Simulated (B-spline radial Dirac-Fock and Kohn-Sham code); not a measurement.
# X-ray form factors of curium in several charge states

The computed values come from a radial B-spline solver: configuration-average Dirac-Fock orbitals.

Configurations: Cm [Rn] 5f7 6d1 7s2; Cm⁺ [Rn] 5f7 7s2; Cm⁴⁺ [Rn] 5f6; Cm⁵⁺ [Rn] 5f5. The first column is f₀ of Cm, the others are differences from it.

| s (Å⁻¹) | Cm | Δ Cm⁺ | Δ Cm⁴⁺ | Δ Cm⁵⁺ |
| --- | --- | --- | --- | --- |
| 0 | 96.000 | -1.000 | -4.000 | -5.000 |
| 0.05 | 94.280 | -0.690 | -3.118 | -4.058 |
| 0.1 | 90.333 | -0.249 | -1.547 | -2.329 |
| 0.15 | 85.758 | -0.055 | -0.519 | -1.094 |
| 0.2 | 81.091 | +0.017 | -0.099 | -0.471 |
| 0.25 | 76.483 | +0.055 | +0.016 | -0.196 |
| 0.3 | 72.072 | +0.064 | +0.021 | -0.084 |
| 0.35 | 67.974 | +0.049 | +0.001 | -0.042 |
| 0.4 | 64.237 | +0.025 | -0.014 | -0.025 |
| 0.45 | 60.853 | +0.002 | -0.016 | -0.011 |
| 0.5 | 57.785 | -0.012 | -0.008 | +0.008 |
| 0.6 | 52.420 | -0.020 | +0.018 | +0.049 |
| 0.7 | 47.850 | -0.011 | +0.032 | +0.071 |
| 0.8 | 43.899 | -0.001 | +0.029 | +0.062 |
| 0.9 | 40.455 | +0.004 | +0.015 | +0.034 |
| 1 | 37.430 | +0.006 | +0.001 | +0.003 |
| 1.1 | 34.742 | +0.004 | -0.009 | -0.019 |
| 1.2 | 32.319 | +0.002 | -0.014 | -0.031 |
| 1.4 | 28.065 | -0.001 | -0.012 | -0.028 |
| 1.6 | 24.443 | -0.002 | -0.004 | -0.012 |
